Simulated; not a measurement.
Reaction (formal loss of a carbene): `FCC([SiH3])Br` → `FC([SiH3])Br` + `[CH2]` (triplet)

Calculated with an electronic-structure code (gas phase, PBE0-D4/def2-TZVP geometries, no zero-point term in ΔE). CBS: MP2 limit from def2 TZ/QZ plus the TZ coupled-cluster correction, frozen cores. This one scheme is used for every species. Functionals use def2-TZVPP. B3LYP here is the variant with VWN-RPA as its local correlation; programs differ in this. Triplets are unrestricted, without spin–orbit coupling. For Br outer-core shells are correlated without core-valence functions, which leaves a few kJ/mol of doubt a bond. Scalar relativity is left out up to krypton. Each species was taken in one conformer, which may not be the lowest.

`FCC([SiH3])Br`:

```xyz
11

F    -1.200   -0.337    1.680
C    -1.293    0.354    0.485
C    -0.332   -0.264   -0.507
Si    1.487   -0.240    0.019
Br   -0.487    0.759   -2.162
H    -2.326    0.288    0.134
H    -1.043    1.402    0.673
H    -0.654   -1.276   -0.761
H     2.308   -0.744   -1.109
H     1.687   -1.105    1.209
H     1.852    1.162    0.340
```

`FC([SiH3])Br`:

Z-matrix (Å, degrees):
```
C
Si 1 1.904
Br 1 1.953 2 108.3
F 1 1.366 2 111.5 3 120.3
H 1 1.091 2 114.6 3 -116.3
H 2 1.482 1 107.7 3 62.1
H 2 1.480 1 108.3 3 -58.5
H 2 1.486 1 108.4 3 -178.7
```

`[CH2]` (triplet):

Cartesian coordinates in Å:
```
C -0.181 -0.162 0.132
H 0.782 -0.135 0.618
H -0.602 0.297 -0.749
```

| level | ΔE (eV) | difference from CCSD(T)/CBS |
| --- | --- | --- |
| PBE-D4 | 4.70 | -0.06 |
| r2SCAN-D4 | 4.44 | -0.32 |
| PBE0-D4 | 4.67 | -0.09 |
| B3LYP-D4 | 4.60 | -0.16 |
| ωB97X-V | 4.83 | 0.07 |
| ωB97M-V | 4.74 | -0.02 |
| B2PLYP | 4.60 | -0.16 |
| PBE | 4.62 | -0.14 |
| r2SCAN | 4.41 | -0.35 |
| PBE0 | 4.60 | -0.16 |
| B3LYP | 4.47 | -0.29 |
| HF/def2-TZVPP | 3.24 | -1.52 |
| MP2/def2-TZVPP | 4.80 | 0.04 |
| SCS-MP2/def2-TZVPP | 4.80 | 0.04 |
| CCSD/def2-TZVPP | 4.54 | -0.22 |
| CCSD(T)/def2-TZVPP | 4.65 | -0.11 |
| HF/def2-QZVPP | 3.24 | -1.52 |
| MP2/def2-QZVPP | 4.86 | 0.10 |
| SCS-MP2/def2-QZVPP | 4.87 | 0.11 |
| HF/CBS(def2) | 3.24 | -1.52 |
| MP2/CBS(def2) | 4.91 | 0.15 |
| CCSD/CBS(def2) | 4.65 | -0.11 |
| CCSD(T)/CBS | 4.76 | 0 |

Largest T1 diagnostic among the species: 0.011.

The D4 term adds +0.13 eV with B3LYP and +0.07 eV with PBE0; it sums over pairs of atoms, weighted by their polarisabilities, and B3LYP, whose exchange is more repulsive, gets the larger term. In def2-TZVPP, CCSD(T) changes the Hartree–Fock value by +1.40 eV (the triples alone add +0.11 eV) and MP2 changes it by +1.56 eV.

CCSD(T)/CBS has its own doubt, a few kJ/mol and more with outer-core shells, so smaller differences from it don't rank the levels.

Wall times of runs on species here (3 to 11 atoms): B97M-V/def2-TZVPP single point, 1.1 s on 2 threads; PBE-D4/def2-TZVPP single point (3 runs), 0.5 to 7 s each on 2 to 4 threads; B3LYP-D4/def2-TZVPP single point (3 runs), 0.66 to 14 s each on 2 to 4 threads; wB97X-V/def2-TZVPP single point (3 runs), 0.96 to 18 s each on 2 to 4 threads; CCSD(T)/def2-TZVPP single point (3 runs), 1 to 94 s each on 2 to 4 threads, plus one NVIDIA H100 GPU for one of the runs; PBE0-D4/def2-TZVP relaxation (3 runs), 2.4 to 22 s each on 2 to 4 threads, plus one NVIDIA H100 GPU for one of the runs. They ran on AMD EPYC 7R13 or Arm Neoverse V1. The hosts and some GPUs were shared, and the program was a development build.
